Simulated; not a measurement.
Reactions of C₂H₆ClNSi, SMILES `N=CC([SiH3])Cl`.

Computed with an electronic-structure code on PBE0-D4/def2-TZVP structures; ΔE is electronic, products minus reactants. CCSD(T)/CBS adds triple-zeta CCSD(T) − MP2 to the extrapolated MP2 energy (def2 sets, frozen cores). This one scheme is used for every species. Double bonds are as drawn, so ΔE can hold a change between cis and trans. Functionals use def2-TZVPP. For Br outer-core shells are correlated without core-valence functions, which leaves a few kJ/mol of doubt a bond. Scalar relativity is left out up to krypton. Each species was taken in one conformer, which may not be the lowest.

```csv
reaction,ωB97X-V (kcal/mol),PBE-D4 (kcal/mol)
`N=CC([SiH3])Cl` → `C=C[SiH](N)Cl`,-64.4,-61.7
`N=CC([SiH3])Cl` + `Cl[SiH]1C=C1` → `[SiH3][Si]1(Cl)C=C1` + `N=CCCl`,-5.5,-8.0
`N=CC([SiH3])Cl` + HBr → `[SiH3]C(Cl)Br` + `C=N`,11.1,10.9
`N=CC([SiH3])Cl` + dimethylamine → `CN(C)[SiH3]` + `N=CCCl`,-13.7,-12.0
`N=CC([SiH3])Cl` + H₂ → `N=CC[SiH3]` + HCl,-22.2,-20.6
`N=CC([SiH3])Cl` + CH₄ → `CC(Cl)C=N` + SiH₄,4.4,6.4
`N=CC([SiH3])Cl` → `N=CCCl` + `[SiH2]`,55.3,54.3
`N=CC([SiH3])Cl` → `C/C=N\[SiH2]Cl`,-52.1,-50.7
`N=CC([SiH3])Cl` + `[OH][Al]([Cl])[Br]` → `[SiH3][O][Al]([Cl])[Br]` + `N=CCCl`,-28.8,-24.6
`N=CC([SiH3])Cl` → `N/C=C/[SiH2]Cl`,-44.3,-44.7
```

Q: Give the CCSD(T)/CBS values in the same order. (Estimate.)

A: The calculation gave: -67.2, -5.0, 10.2, -13.4, -22.0, 5.2, 53.5, -52.1, -28.6, -44.3 kcal/mol.

Largest T1 diagnostic: 0.014, for `[SiH2]`.

Wall-clock times of runs on species here (2 to 13 atoms): PBE-D4/def2-TZVPP single point (21 runs), 0.1 to 4.4 s each; wB97X-V/def2-TZVPP single point (21 runs), 0.15 to 15 s each; PBE0-D4/def2-TZVP relaxation (21 runs), 0.15 to 52 s each; PBE0-D4/def2-TZVP vibrational analysis (17 runs), 0.15 s to 3.1 min each. They ran on 2 to 4 threads of various AMD EPYC, Arm Neoverse and Intel Xeon processors (where recorded). Some hosts were shared with other jobs. The program was a development build.
